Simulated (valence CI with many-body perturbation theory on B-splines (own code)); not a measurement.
## Cm88+: electric-dipole lines

Level of theory: relativistic CI+MBPT: six valence electrons over a frozen Dirac-Fock core [He], a basis of 9 s, 9 p, 8 d, 6 f, 3 g, 1 h functions for each j, with the one-electron correlation potential Σ1, the two-electron term Σ2, the three-electron term Σ3, Breit, model QED; selected CI, second order for the rest, scaled by the run's own slope (own B-spline code, finite nucleus).

The last digits are not significant, and no measured levels were compared; by estimate large intervals hold to a few tenths of a per cent, small ones and those within an open d or f shell to about a per cent. Among the levels kept, up to 1800 cm⁻¹ of a level comes from second order outside the variational space, and about a tenth of that is noise between levels of different J, which matters for small intervals.

Lines 151 to 200 of 229 in falling wavelength, among levels below 20320 eV, chosen from the strongest by gf and those to the six lowest levels. Wavelengths and rates use the calculated energies. Electric multipoles are in the length gauge with retardation, E1 and E2 with the static RPA response of the core. Weak lines are less certain than strong ones. Lines between different terms over intervals too small for the method are left out, as are lines whose strength nearly cancels. The highest levels of a list are the least certain.

Levels are named by their leading jj configuration (3d3/2^4 stands for four electrons in 3d with j = 3/2), which in mixed levels can hold well under half, so a name can repeat and another be missing. Letters in brackets count levels of one name in rising energy.

| λ vac (nm) | Upper | Lower | A (s⁻¹) | S (a.u.) |
| --- | --- | --- | --- | --- |
| 0.1182 | (2s^2 2p1/2^2 2p3/2 3p3/2) J=3 | (2s 2p1/2^2 2p3/2^3) J=2 | 3.91e+10 | 2.23e-07 |
| 0.1182 | (2s^2 2p1/2^2 2p3/2 3p3/2) J=1 | (2s 2p1/2^2 2p3/2^3) J=2 | 1.20e+11 | 2.94e-07 |
| 0.1177 | (2s^2 2p1/2^2 2p3/2 3p3/2) J=2 | (2s 2p1/2^2 2p3/2^3) J=2 | 5.51e+10 | 2.22e-07 |
| 0.1101 | (2s^2 2p1/2^2 2p3/2 3d3/2) J=2 | (2s^2 2p1/2 2p3/2^3) J=2 | 9.31e+09 | 3.07e-08 |
| 0.1100 | (2s^2 2p1/2^2 2p3/2 3d3/2) J=3 | (2s^2 2p1/2 2p3/2^3) J=2 | 1.72e+09 | 7.93e-09 |
| 0.1099 | (2s^2 2p1/2^2 2p3/2 3d3/2) J=2 | (2s^2 2p1/2 2p3/2^3) J=1 | 4.31e+10 | 1.41e-07 |
| 0.1099 | (2s^2 2p1/2^2 2p3/2 3d3/2) J=1 | (2s^2 2p1/2 2p3/2^3) J=2 | 3.33e+10 | 6.54e-08 |
| 0.1098 | (2s^2 2p1/2^2 2p3/2 3d3/2) J=1 | (2s^2 2p1/2 2p3/2^3) J=1 | 1.60e+09 | 3.13e-09 |
| 0.1097 | (2s^2 2p1/2^2 2p3/2 3d3/2) J=0 | (2s^2 2p1/2 2p3/2^3) J=1 | 2.03e+10 | 1.32e-08 |
| 0.1069 | (2s^2 2p1/2^2 2p3/2 3d5/2) J=2 | (2s^2 2p1/2 2p3/2^3) J=2 | 2.70e+09 | 8.16e-09 |
| 0.1068 | (2s^2 2p1/2^2 2p3/2 3d5/2) J=2 | (2s^2 2p1/2 2p3/2^3) J=1 | 3.75e+08 | 1.13e-09 |
| 0.1068 | (2s^2 2p1/2^2 2p3/2 3d5/2) J=3 | (2s^2 2p1/2 2p3/2^3) J=2 | 3.22e+09 | 1.35e-08 |
| 0.1066 | (2s^2 2p1/2^2 2p3/2 3d5/2) J=1 | (2s^2 2p1/2 2p3/2^3) J=2 | 2.63e+09 | 4.71e-09 |
| 0.1064 | (2s^2 2p1/2^2 2p3/2 3d5/2) J=1 | (2s^2 2p1/2 2p3/2^3) J=1 | 5.85e+09 | 1.04e-08 |
| 0.08974 | (2s^2 2p1/2 2p3/2^2 3p1/2) J=1 [a] | (2s 2p1/2^2 2p3/2^3) J=1 | 3.06e+11 | 3.28e-07 |
| 0.08970 | (2s^2 2p1/2 2p3/2^2 3p1/2) J=2 [a] | (2s 2p1/2^2 2p3/2^3) J=1 | 1.21e+10 | 2.16e-08 |
| 0.08915 | (2s^2 2p1/2 2p3/2^2 3p1/2) J=2 [b] | (2s 2p1/2^2 2p3/2^3) J=1 | 1.80e+12 | 3.14e-06 |
| 0.08907 | (2s^2 2p1/2 2p3/2^2 3p1/2) J=1 [b] | (2s 2p1/2^2 2p3/2^3) J=1 | 1.24e+11 | 1.29e-07 |
| 0.08894 | (2s^2 2p1/2 2p3/2^2 3p1/2) J=1 [a] | (2s 2p1/2^2 2p3/2^3) J=2 | 7.63e+08 | 7.95e-10 |
| 0.08889 | (2s^2 2p1/2 2p3/2^2 3p1/2) J=2 [a] | (2s 2p1/2^2 2p3/2^3) J=2 | 1.71e+11 | 2.96e-07 |
| 0.08881 | (2s^2 2p1/2 2p3/2^2 3p1/2) J=3 | (2s 2p1/2^2 2p3/2^3) J=2 | 1.90e+11 | 4.59e-07 |
| 0.08857 | (2s^2 2p1/2 2p3/2^2 3p1/2) J=0 | (2s 2p1/2^2 2p3/2^3) J=1 | 3.32e+12 | 1.14e-06 |
| 0.08835 | (2s^2 2p1/2 2p3/2^2 3p1/2) J=2 [b] | (2s 2p1/2^2 2p3/2^3) J=2 | 3.00e+12 | 5.11e-06 |
| 0.08828 | (2s^2 2p1/2 2p3/2^2 3p1/2) J=1 [b] | (2s 2p1/2^2 2p3/2^3) J=2 | 1.44e+11 | 1.46e-07 |
| 0.08718 | (2s 2p1/2^2 2p3/2^2 3s) J=2 [a] | (2s 2p1/2^2 2p3/2^3) J=1 | 8.85e+13 | 1.45e-04 |
| 0.08670 | (2s 2p1/2^2 2p3/2^2 3s) J=3 | (2s 2p1/2^2 2p3/2^3) J=2 | 1.51e+14 | 3.41e-04 |
| 0.08660 | (2s^2 2p1/2^2 2p3/2 3s) J=1 | (2s^2 2p1/2^2 2p3/2^2) J=0 | 3.02e+14 | 2.91e-04 |
| 0.08647 | (2s 2p1/2^2 2p3/2^2 3s) J=1 [a] | (2s 2p1/2^2 2p3/2^3) J=1 | 8.23e+13 | 7.88e-05 |
| 0.08642 | (2s 2p1/2^2 2p3/2^2 3s) J=2 [a] | (2s 2p1/2^2 2p3/2^3) J=2 | 8.12e+14 | 1.29e-03 |
| 0.08640 | (2s 2p1/2^2 2p3/2^2 3s) J=1 [b] | (2s 2p1/2^2 2p3/2^3) J=1 | 7.56e+14 | 7.22e-04 |
| 0.08633 | (2s 2p1/2^2 2p3/2^2 3s) J=2 [b] | (2s 2p1/2^2 2p3/2^3) J=1 | 1.33e+14 | 2.11e-04 |
| 0.08630 | (2s^2 2p1/2 2p3/2^2 3s) J=2 [a] | (2s^2 2p1/2 2p3/2^3) J=2 | 3.36e+13 | 5.33e-05 |
| 0.08620 | (2s^2 2p1/2 2p3/2^2 3s) J=2 [a] | (2s^2 2p1/2 2p3/2^3) J=1 | 1.24e+14 | 1.96e-04 |
| 0.08619 | (2s^2 2p1/2 2p3/2^2 3s) J=1 [a] | (2s^2 2p1/2 2p3/2^3) J=2 | 1.53e+14 | 1.45e-04 |
| 0.08617 | (2s^2 2p1/2 2p3/2^2 3s) J=3 | (2s^2 2p1/2 2p3/2^3) J=2 | 1.53e+14 | 3.38e-04 |
| 0.08613 | (2s^2 2p1/2^2 2p3/2 3s) J=2 | (2s^2 2p1/2^2 2p3/2^2) J=2 | 4.53e+14 | 7.15e-04 |
| 0.08612 | (2s 2p1/2^2 2p3/2^2 3s) J=0 | (2s 2p1/2^2 2p3/2^3) J=1 | 4.42e+14 | 1.39e-04 |
| 0.08610 | (2s^2 2p1/2 2p3/2^2 3s) J=1 [a] | (2s^2 2p1/2 2p3/2^3) J=1 | 7.62e+14 | 7.20e-04 |
| 0.08608 | (2s^2 2p1/2 2p3/2^2 3s) J=2 [b] | (2s^2 2p1/2 2p3/2^3) J=2 | 8.07e+14 | 1.27e-03 |
| 0.08605 | (2s^2 2p1/2^2 2p3/2 3s) J=1 | (2s^2 2p1/2^2 2p3/2^2) J=2 | 7.52e+14 | 7.09e-04 |
| 0.08599 | (2s^2 2p1/2 2p3/2^2 3s) J=2 [b] | (2s^2 2p1/2 2p3/2^3) J=1 | 1.07e+14 | 1.68e-04 |
| 0.08572 | (2s 2p1/2^2 2p3/2^2 3s) J=1 [a] | (2s 2p1/2^2 2p3/2^3) J=2 | 3.78e+14 | 3.52e-04 |
| 0.08566 | (2s 2p1/2^2 2p3/2^2 3s) J=1 [b] | (2s 2p1/2^2 2p3/2^3) J=2 | 1.69e+14 | 1.58e-04 |
| 0.08563 | (2s^2 2p1/2 2p3/2^2 3s) J=1 [b] | (2s^2 2p1/2 2p3/2^3) J=2 | 3.81e+14 | 3.55e-04 |
| 0.08558 | (2s 2p1/2^2 2p3/2^2 3s) J=2 [b] | (2s 2p1/2^2 2p3/2^3) J=2 | 2.18e+13 | 3.37e-05 |
| 0.08555 | (2s^2 2p1/2 2p3/2^2 3s) J=0 | (2s^2 2p1/2 2p3/2^3) J=1 | 4.61e+14 | 1.43e-04 |
| 0.08553 | (2s^2 2p1/2 2p3/2^2 3s) J=1 [b] | (2s^2 2p1/2 2p3/2^3) J=1 | 7.60e+13 | 7.04e-05 |
| 0.08208 | (2s 2p1/2^2 2p3/2^2 3p1/2) J=3 | (2s^2 2p1/2 2p3/2^3) J=2 | 8.58e+10 | 1.64e-07 |
| 0.08206 | (2s 2p1/2^2 2p3/2^2 3p1/2) J=2 [a] | (2s^2 2p1/2 2p3/2^3) J=2 | 1.61e+11 | 2.20e-07 |
| 0.08198 | (2s 2p1/2^2 2p3/2^2 3p1/2) J=2 [a] | (2s^2 2p1/2 2p3/2^3) J=1 | 4.62e+11 | 6.27e-07 |

Timing: the run behind this needed 5.5 min of wall time on one thread of Intel Xeon at 2.3 GHz. The host was shared with other jobs, which can slow a run.
